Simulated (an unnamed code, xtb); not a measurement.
CBrFSi: which of two structures lies lower

Structure a is a singlet given by its coordinates and structure b is a singlet given by its coordinates. Both are isolated molecules in the gas phase, relaxed with B3LYP/6-31G*.

a (Å):

```xyz
4

C     0.0274   -0.2931    0.9559
Br    1.6150    1.6308   -1.0937
F    -0.3114   -1.2198    1.7722
Si   -0.2932    1.1316    0.0421
```

Close contacts (Å): C1–F3 1.28, C1–Si4 1.72, Br2–Si4 2.28.

b (Å):

```yaml
atoms:
  - { symbol: C, position_ang: [0.4477, -0.5959, -0.2490] }
  - { symbol: Br, position_ang: [-0.9359, 0.1498, -1.5208] }
  - { symbol: F, position_ang: [1.6655, -0.6441, -0.7372] }
  - { symbol: Si, position_ang: [-0.6660, -0.8753, 1.0526] }
```

Close contacts (Å): C1–Br2 2.02, C1–F3 1.31, C1–Si4 1.74, Br2–Si4 2.78.

Q: Estimate which is lower in electronic energy at CCSD(T)/def2-TZVPP, and by roughly how much.

A: The CCSD(T)/def2-TZVPP calculation puts structure b lower, by 4.7 kcal/mol.

The same difference at several levels:

```
             level      geometry  E(b) − E(a) (kcal/mol)  departure from the last row (kcal/mol)  job, with rough time for the two
      B3LYP/6-31G*  B3LYP/6-31G*                      −4.9                                    −0.1                optimisation, 32 s
     HF/def2-TZVPP  B3LYP/6-31G*                      −3.5                                    +1.3           part of the CCSD(T) run
    MP2/def2-TZVPP  B3LYP/6-31G*                     −14.1                                    −9.3           part of the CCSD(T) run
CCSD(T)/def2-TZVPP  B3LYP/6-31G*                      −4.7                                                        single point, 48 s
```

None of the levels shown reverses the order. The largest departure from CCSD(T)/def2-TZVPP is that of MP2/def2-TZVPP, 9.3 kcal/mol. Levels run at GFN2-xTB geometries aren't shown.

With harmonic frequencies from B3LYP/6-31G* (ideal gas, rigid rotor, one conformer each, 298.15 K, 1 atm): the zero-point term adds +0.1 kcal/mol; ΔH is −4.7 and ΔG −4.4 kcal/mol.

The T1 diagnostic of structure a is large, so the coupled-cluster value is less sure. The correlated steps freeze 16 core orbitals; the filled d shell of Br is correlated, in a basis made for valence electrons. Programs: unnamed code; the last row on 1 thread of Intel(R) Xeon(R) 6975P-C (Granite Rapids) on a shared host.
